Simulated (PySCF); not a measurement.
**dimethyl sulfone: gas-phase deprotonation enthalpies at several levels**

Structure: `CS(C)(=O)=O` (C2H6O2S). Non-hydrogen atoms are numbered in `[CH3:1][S:2]([CH3:3])(=[O:4])=[O:5]`.

All levels share the PBE0-D3(BJ)/ma-def2-SVP structures and the PBE0-D3(BJ)/ma-def2-SVP thermal terms; only the single-point energies (PySCF) change. Values are gas-phase deprotonation enthalpies (298 K, kJ/mol).

Measured (NIST Chemistry WebBook): deprotonation enthalpy (ΔH) 1532 kJ/mol.

| level | C1 |
| --- | --- |
| ωB97X-D3(BJ)/aug-pcseg-1 (grid 2, conv 1e-10, max cycle 100) | 1547 |
| ωB97X-D3(BJ)/ma-def2-TZVP | 1553 |

The spread: 5 kJ/mol, from 1547 to 1553.

Differences come from unrounded values, so a last digit can differ from that of the printed terms.

---

## How the method moves the gas-phase deprotonation enthalpies of 1-pentyne

Structure: `C#CCCC` (C5H8). Non-hydrogen atoms are numbered in `[CH:1]#[C:2][CH2:3][CH2:4][CH3:5]`.

All levels share the PBE0-D3(BJ)/ma-def2-SVP structures and the PBE0-D3(BJ)/ma-def2-SVP thermal terms; only the single-point energies (PySCF) change. Values are gas-phase deprotonation enthalpies (298 K, kJ/mol).

Measured (NIST Chemistry WebBook): deprotonation enthalpy (ΔH) 1589 kJ/mol.

```csv
level,C1,C3,C5,C4
ωB97X-D3(BJ)/ma-def2-TZVP,1604,1612,1728,1730
"OPBE/ma-def2-SVP (grid 2, conv 1e-10, max cycle 100)",1610,1584,1721,1717
```

The widest spread is that of C3: 28 kJ/mol, from 1584 to 1612.

Caveats: the order of C1 and C3, of C5 and C4 is undecided: the gaps lie inside the method's error (some 10 kJ/mol, one structure a species).

---

3,3-dimethylbutyraldehyde: gas-phase deprotonation enthalpies at several levels

Structure: `CC(C)(C)CC=O` (C6H12O). Numbering: `[CH3:1][C:2]([CH3:3])([CH3:4])[CH2:5][CH:6]=[O:7]`

All levels share the PBE0-D3(BJ)/ma-def2-SVP structures and the GFN2-xTB thermal terms; only the single-point energies (PySCF) change. Values are gas-phase deprotonation enthalpies (298 K, kJ/mol).

At ωB97X-D3(BJ)/aug-pcseg-1:
```
quantity  value
      C5   1527
      C6   1653
```

**Question.** What does ωB97X-D3(BJ)/ma-def2-TZVP give?

**Answer.** C5: 1529 (change 2); C6: 1660 (change 7).

Note: C1 is not listed: the run failed or kept an imaginary mode, or the ion rearranged or equalled another.

Timing: 6 timed runs behind this (inputs of 11 to 19 atoms) took 17 s to 14 min of wall time each (median 3.1 min), on one thread of various AMD EPYC, Arm Neoverse and Intel Xeon processors. The hosts were shared with other jobs.
